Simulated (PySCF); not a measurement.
# Bond curve of CmN

Set-up: PySCF, spin-free X2C with a Gaussian nucleus, basis sets Cm ANO-RCC-VDZP, N ANO-RCC-VDZP. Energies in eV from Cm (5f7 6d1 7s2) + N in their ground configurations at the same level. State: octet, about 7.2 electrons in the 5f shell (Mulliken).

```
R (Å)  r²SCAN   ωB97X
1.559  -3.286  -2.392
1.632  -4.069  -3.159
1.704  -4.480  -3.527
1.759  -4.612  -3.605
1.813  -4.636  -3.561
1.867  -4.580  -3.503
1.940  -4.417  -3.365
2.031  -4.109  -3.067
2.139  -3.636  -2.574
2.284  -2.931  -1.785
```

Q: Put a parabola through the three lowest points of the r²SCAN curve and estimate Re, k and ωe (reduced mass 13.25 u; 1 eV/Å² = 0.16022 mdyn/Å; ωe = 1302.8·√(k/μ) cm⁻¹).

A: Through R = 1.759, 1.813, 1.867 Å the second-order coefficient is 13.7 eV/Å², so Re ≈ 1.802 Å, k ≈ 4.40 mdyn/Å and ωe ≈ 750 cm⁻¹. A polynomial fit of higher order to the unrounded r²SCAN energies gives Re = 1.800 Å, k = 4.59 mdyn/Å, ωe = 767 cm⁻¹; anharmonicity and rounding make the difference.

The higher-order fit for each curve: r²SCAN: Re = 1.800 Å, ωe = 767 cm⁻¹, De = 4.64 eV. ΩB97X gave no clean fit.

⟨S²⟩ of the unrestricted solution departs from its pure value on part of the curve, where spin states mix. These are scalar-relativistic numbers at best; spin–orbit coupling would shift them, the dissociation energy most. The state is the lowest single determinant that the PBE0 search found; with open d or f shells the true ground state can be another one.
